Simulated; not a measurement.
Nudged elastic band run: FGeH6N

Input file:

```yaml
crystal:
  periodic: [false, false, false]
  atoms:
    - { symbol: Ge, position_ang: [0.362057, -0.042763, -0.056847] }
    - { symbol: H, position_ang: [0.567217, -0.2404, 1.463917] }
    - { symbol: H, position_ang: [1.700916, 0.229566, -0.787498] }
    - { symbol: F, position_ang: [-0.581356, 1.441237, -0.276377] }
    - { symbol: H, position_ang: [-0.428551, -1.197213, -0.717006] }
    - { symbol: "N", position_ang: [-2.772627, 0.056377, 1.332414] }
    - { symbol: H, position_ang: [-2.777628, -0.750814, 0.695702] }
    - { symbol: H, position_ang: [-2.323472, 0.82419, 0.813709] }
    - { symbol: H, position_ang: [-2.128354, -0.187482, 2.096085] }
basis:
  gaussian: { orbitals: def2-SVP }
hamiltonian:
  xc: pbe
  dispersion: d4
neb:
  order_check: false
  images: 5
  f_tol: 0.03
  max_iterations: 60
  final_atoms:
    - { symbol: Ge, position_ang: [-0.35947068, 0.19546254, -0.73147602] }
    - { symbol: H, position_ang: [-1.04415759, -1.13008321, 3.65934203] }
    - { symbol: H, position_ang: [0.95470789, 0.88519376, -0.30332857] }
    - { symbol: F, position_ang: [-0.98109234, 1.13401442, -2.09934599] }
    - { symbol: H, position_ang: [-0.24472027, -1.26189805, -1.23063095] }
    - { symbol: "N", position_ang: [-1.51560818, 0.22606818, 0.6919971] }
    - { symbol: H, position_ang: [-2.42510775, -0.21825533, 0.52584568] }
    - { symbol: H, position_ang: [-1.67029474, 1.15015847, 1.10954942] }
    - { symbol: H, position_ang: [-1.09605434, -0.8479628, 2.94214629] }
  initial_path:
    images:
      - { positions_ang: [[0.362057, -0.042763, -0.056847], [0.567217, -0.2404, 1.463917], [1.700916, 0.229566, -0.787498], [-0.581356, 1.441237, -0.276377], [-0.428551, -1.197213, -0.717006], [-2.772627, 0.056377, 1.332414], [-2.777628, -0.750814, 0.695702], [-2.323472, 0.82419, 0.813709], [-2.128354, -0.187482, 2.096085]] }
      - { positions_ang: [[0.24089221, -0.01879173, -0.03877832], [0.37953136, -0.18114543, 1.60765547], [1.62015015, 0.17349807, -0.6990637], [-0.65457338, 1.43466434, -0.34858338], [-0.52797548, -1.20242627, -0.67046315], [-2.54727901, 0.03483092, 1.12142494], [-2.79074262, -0.69826637, 0.52610535], [-2.34271766, 0.73569106, 1.05869585], [-1.75908357, -0.14535658, 2.00710594]] }
      - { positions_ang: [[0.11972743, 0.00517954, -0.02070965], [0.19184573, -0.12189087, 1.75139394], [1.53938429, 0.11743014, -0.6106294], [-0.72779076, 1.42809168, -0.42078976], [-0.62739996, -1.20763954, -0.62392031], [-2.32193102, 0.01328483, 0.91043588], [-2.80385724, -0.64571874, 0.3565087], [-2.36196332, 0.64719212, 1.3036827], [-1.38981314, -0.10323116, 1.91812688]] }
      - { positions_ang: [[-0.00143736, 0.02915082, -0.00264097], [0.00416009, -0.0626363, 1.89513241], [1.45861844, 0.06136221, -0.5221951], [-0.80100815, 1.42151902, -0.49299613], [-0.72682444, -1.21285282, -0.57737746], [-2.09658303, -0.00826125, 0.69944683], [-2.81697186, -0.59317111, 0.18691205], [-2.38120899, 0.55869317, 1.54866956], [-1.02054271, -0.06110574, 1.82914782]] }
      - { positions_ang: [[-0.1207818, 0.08458806, -0.24558599], [-0.34527913, -0.41845194, 2.48320228], [1.29064826, 0.33597272, -0.44923959], [-0.86103621, 1.32568416, -1.02844609], [-0.56612305, -1.22920123, -0.79512862], [-1.90292475, 0.06984856, 0.69696358], [-2.68635049, -0.46819918, 0.29988993], [-2.14423757, 0.75584827, 1.40229618], [-1.04571325, -0.32339142, 2.20014731]] }
      - { positions_ang: [[-0.24012624, 0.1400253, -0.488531], [-0.69471836, -0.77426758, 3.07127215], [1.12267807, 0.61058324, -0.37628408], [-0.92106428, 1.22984929, -1.56389604], [-0.40542166, -1.24554964, -1.01287979], [-1.70926646, 0.14795837, 0.69448034], [-2.55572912, -0.34322726, 0.4128678], [-1.90726616, 0.95300337, 1.2559228], [-1.07088379, -0.58567711, 2.5711468]] }
      - { positions_ang: [[-0.35947068, 0.19546254, -0.73147602], [-1.04415759, -1.13008321, 3.65934203], [0.95470789, 0.88519376, -0.30332857], [-0.98109234, 1.13401442, -2.09934599], [-0.24472027, -1.26189805, -1.23063095], [-1.51560818, 0.22606818, 0.6919971], [-2.42510775, -0.21825533, 0.52584568], [-1.67029474, 1.15015847, 1.10954942], [-1.09605434, -0.8479628, 2.94214629]] }
```

Launched with:

```bash
$ dft run input.yaml --threads 2 --pin off --max-ram 3072MiB --backend cpu --events-out ev --progress --plain --runs-dir out
```

Output, in part (warnings, iteration lines, the closing report on the highest movable image, with atoms numbered from 0):

```
NEB end point (image 0): max|allowed force component| = 1.436e-2 eV/Å (the criterion of neb.relax_end_points is 1.000e-2)
NEB end point (image 6): max|allowed force component| = 3.771e-3 eV/Å (the criterion of neb.relax_end_points is 1.000e-2)
NEB iter   1: max|band force component| = 3.233e1 eV/Å  barrier→ = 6.4553 eV  barrier← = 6.3940 eV  Δτ_max = 0.2000 Å  (187 SCF iters)
NEB iter   2: max|band force component| = 5.476e0 eV/Å  barrier→ = 2.9250 eV  barrier← = 2.8637 eV  Δτ_max = 0.2000 Å  (165 SCF iters)
NEB iter   3: max|band force component| = 3.232e0 eV/Å  barrier→ = 2.3047 eV  barrier← = 2.2434 eV  Δτ_max = 0.2000 Å  (158 SCF iters)
NEB iter   4: max|band force component| = 2.992e0 eV/Å  barrier→ = 1.9063 eV  barrier← = 1.8450 eV  Δτ_max = 0.2000 Å  (155 SCF iters)
NEB iter   5: max|band force component| = 1.475e0 eV/Å  barrier→ = 1.3482 eV  barrier← = 1.2869 eV  Δτ_max = 0.2000 Å  (146 SCF iters)
NEB iter   6: max|band force component| = 1.010e0 eV/Å  barrier→ = 1.4137 eV  barrier← = 1.3524 eV  Δτ_max = 0.2000 Å  (136 SCF iters)
NEB iter   7: max|band force component| = 1.082e0 eV/Å  barrier→ = 1.3617 eV  barrier← = 1.3004 eV  Δτ_max = 0.1008 Å  (140 SCF iters)
NEB iter   8: max|band force component| = 7.016e-1 eV/Å  barrier→ = 1.1339 eV  barrier← = 1.0727 eV  Δτ_max = 0.1003 Å  (139 SCF iters)
NEB iter   9: max|band force component| = 1.427e0 eV/Å  barrier→ = 0.9804 eV  barrier← = 0.9191 eV  Δτ_max = 0.0500 Å  (136 SCF iters)
NEB iter  10: max|band force component| = 1.001e0 eV/Å  barrier→ = 0.8689 eV  barrier← = 0.8076 eV  CI = image 2  Δτ_max = 0.1003 Å  (140 SCF iters)
NEB iter  11: max|band force component| = 1.017e0 eV/Å  barrier→ = 1.1352 eV  barrier← = 1.0739 eV  CI = image 2  Δτ_max = 0.1996 Å  (139 SCF iters)
NEB iter  12: max|band force component| = 1.577e0 eV/Å  barrier→ = 1.2565 eV  barrier← = 1.1952 eV  CI = image 2  Δτ_max = 0.1014 Å  (139 SCF iters)
NEB iter  13: max|band force component| = 1.559e0 eV/Å  barrier→ = 1.1577 eV  barrier← = 1.0964 eV  CI = image 2  Δτ_max = 0.2000 Å  (137 SCF iters)
NEB iter  14: max|band force component| = 1.157e0 eV/Å  barrier→ = 1.4344 eV  barrier← = 1.3731 eV  CI = image 2  Δτ_max = 0.2000 Å  (150 SCF iters)
NEB iter  15: max|band force component| = 6.656e-1 eV/Å  barrier→ = 1.5261 eV  barrier← = 1.4648 eV  CI = image 2  Δτ_max = 0.1669 Å  (139 SCF iters)
NEB iter  16: max|band force component| = 7.971e-1 eV/Å  barrier→ = 1.6000 eV  barrier← = 1.5387 eV  CI = image 2  Δτ_max = 0.0865 Å  (139 SCF iters)
NEB iter  17: max|band force component| = 4.626e-1 eV/Å  barrier→ = 1.5296 eV  barrier← = 1.4683 eV  CI = image 2  Δτ_max = 0.0756 Å  (138 SCF iters)
NEB iter  18: max|band force component| = 1.135e-1 eV/Å  barrier→ = 1.4892 eV  barrier← = 1.4279 eV  CI = image 2  Δτ_max = 0.0435 Å  (139 SCF iters)
NEB iter  19: max|band force component| = 9.102e-2 eV/Å  barrier→ = 1.4870 eV  barrier← = 1.4257 eV  CI = image 2  Δτ_max = 0.0975 Å  (138 SCF iters)
NEB iter  20: max|band force component| = 4.776e-2 eV/Å  barrier→ = 1.4865 eV  barrier← = 1.4252 eV  CI = image 2  Δτ_max = 0.0430 Å  (138 SCF iters)
NEB iter  21: max|band force component| = 4.258e-2 eV/Å  barrier→ = 1.4862 eV  barrier← = 1.4249 eV  CI = image 2  Δτ_max = 0.0137 Å  (127 SCF iters)
NEB iter  22: max|band force component| = 4.458e-2 eV/Å  barrier→ = 1.4861 eV  barrier← = 1.4248 eV  CI = image 2  Δτ_max = 0.0068 Å  (135 SCF iters)
NEB iter  23: max|band force component| = 2.206e-2 eV/Å  barrier→ = 1.4860 eV  barrier← = 1.4247 eV  CI = image 2  Δτ_max = 0.0000 Å  (237 SCF iters)
Total energy: -60798.23275728 eV, -2234.2938433079 hartree
Atom 0 at    -0.279548     0.008450    -0.086246 Å, force     0.011547     0.008532    -0.012591 eV/Å
Atom 1 at    -0.057022    -0.996478     1.600041 Å, force    -0.007181    -0.000103    -0.000896 eV/Å
Atom 2 at     0.918002     0.878693     0.352197 Å, force    -0.002973    -0.004418     0.001189 eV/Å
Atom 3 at    -0.952648     1.030364    -1.401764 Å, force     0.000490    -0.000939     0.001012 eV/Å
Atom 4 at    -0.186661    -1.351256    -0.808862 Å, force     0.000055    -0.002184     0.003173 eV/Å
Atom 5 at    -1.899086     0.173691     1.081122 Å, force    -0.000987     0.014507     0.023131 eV/Å
Atom 6 at    -2.787723    -0.147626     0.669553 Å, force     0.001149    -0.007580     0.000002 eV/Å
Atom 7 at    -2.038156     1.116006     1.473441 Å, force    -0.007870     0.004720    -0.008395 eV/Å
Atom 8 at    -1.098955    -0.579145     1.684617 Å, force     0.005771    -0.012536    -0.006625 eV/Å
Dipole moment:    -0.399959     0.042885     0.322652 e Å
```

It converged. Neighbouring images differ by up to 1.3 eV, so the band resolves the path poorly. A vibrational analysis at the climbing image gives one clearly imaginary mode, 1277i cm⁻¹: a first-order saddle point. The orbitals stay closed-shell, which can raise the energy where a bond breaks towards radicals; this wasn't checked here.

Final band (atoms are numbered from 1 in the order of the input):

```
image  path coordinate (Å)  energy (kJ/mol)  Ge1–H2 (Å)  N6–H9 (Å)  Ge1–N6 (Å)
    0                 0.00              0.0        1.55       1.03        3.43
    1                 1.85             17.4        1.55       1.03        3.39
    2                 3.70            143.4        1.98       1.25        2.00
    3                 4.64             30.0        2.68       2.02        1.85
    4                 5.58              8.5        3.56       2.54        1.83
    5                 6.52              6.7        4.17       2.55        1.83
    6                 7.46              5.9        4.64       2.53        1.83
```

The run took 2.5 min on 2 threads of Arm Neoverse V1 (shared host), peak memory 0.13 GiB.
